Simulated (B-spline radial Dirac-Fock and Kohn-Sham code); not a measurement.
# Scattering functions of Es³³⁺

System: Es³³⁺ in the configuration [Kr] 4d10 4f14 5s2 5p4.

Model: Dirac-Fock densities. Program: a B-spline atomic structure program. f₀ is the Fourier transform of the spherical electron density, S the Waller-Hartree incoherent function, and s = sin θ/λ. The electron scattering factor follows from the Mott-Bethe formula f_e = 0.023934 Å⁻¹·(Z − f₀)/s².

```tsv
s (Å⁻¹)	f₀	S	f_e (Å)
0	66.000	0.000	–
0.05	65.890	0.095	316.983
0.1	65.562	0.375	80.031
0.15	65.022	0.830	36.144
0.2	64.279	1.444	20.775
0.25	63.348	2.195	13.653
0.3	62.244	3.060	9.775
0.35	60.986	4.015	7.427
0.4	59.594	5.038	5.895
0.45	58.089	6.106	4.835
0.5	56.494	7.203	4.069
0.6	53.114	9.428	3.051
0.7	49.614	11.634	2.412
0.8	46.126	13.778	1.977
0.9	42.754	15.837	1.662
1	39.565	17.798	1.423
1.1	36.600	19.653	1.234
1.2	33.876	21.400	1.082
1.4	29.143	24.597	0.853
1.6	25.287	27.472	0.689
1.8	22.185	30.111	0.567
2	19.725	32.575	0.474
2.5	15.670	38.160	0.319
3	13.341	42.888	0.228
3.5	11.596	46.602	0.171
4	10.002	49.426	0.133
5	7.355	53.411	0.088
6	5.762	56.191	0.062
```

f₀ starts at the number of electrons, 66, and has fallen to half at s ≈ 1.24 Å⁻¹. The sum of ⟨r²⟩ over the electrons is 5.984 bohr². For an ion f_e diverges as s goes to zero, because of the net charge.

Values without a named source are computed, but for edge energies of neutral atoms, which are taken from tables.
